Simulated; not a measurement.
`BCC(F)Br` + H₂ → `CC(F)Br` + BH₃  (hydrogenolysis of a C–B bond)

Program: an electronic-structure code. Geometries: PBE0-D4/def2-TZVP. ΔE: electronic, gas phase. CBS: MP2 limit from def2 TZ/QZ plus the TZ coupled-cluster correction, frozen cores. This one scheme is used for every species. Functionals use def2-TZVPP. For Br outer-core shells are correlated without core-valence functions, which leaves a few kJ/mol of doubt a bond. Scalar relativity is left out up to krypton. Each species was taken in one conformer, which may not be the lowest.

```
   species  r2SCAN-D4 energy (Eh)
`BCC(F)Br`            -2778.00360
        H₂               -1.17130
 `CC(F)Br`            -2752.59103
       BH₃              -26.58650
```

Problem. Work out ΔE.

Solution. ΔE = (-2752.59103) + (-26.58650) − (-2778.00360) − (-1.17130) = -0.00263 Eh = -6.9 kJ/mol. CCSD(T)/CBS gives -12.7 kJ/mol.

Largest T1 diagnostic among the species: 0.010.

From PBE to PBE0 (25 % exact exchange), in def2-TZVPP and without D4, ΔE moves by −4.9 kJ/mol. In def2-TZVPP, CCSD(T) changes the Hartree–Fock value by +23.9 kJ/mol (the triples alone add +4.4 kJ/mol) and MP2 changes it by +27.6 kJ/mol. The D4 term adds +6.8 kJ/mol with B3LYP and +3.8 kJ/mol with PBE0; it sums over pairs of atoms, weighted by their polarisabilities, and B3LYP, whose exchange is more repulsive, gets the larger term.

B3LYP here is the variant with VWN-RPA as its local correlation; programs differ in this.

Wall times of runs on species here (2 to 10 atoms): PBE0-D4/def2-TZVPP single point (4 runs), 0.05 to 3.4 s each; r2SCAN-D4/def2-TZVPP single point (4 runs), 0.2 to 6.5 s each; PBE0-D4/def2-TZVP relaxation (4 runs), 0.15 to 47 s each; CCSD(T)/def2-TZVPP single point (4 runs), 0.1 s to 3.4 min each. They ran on 2 to 4 threads of Arm Neoverse V2 (where recorded). Some hosts were shared, and the program was a development build.
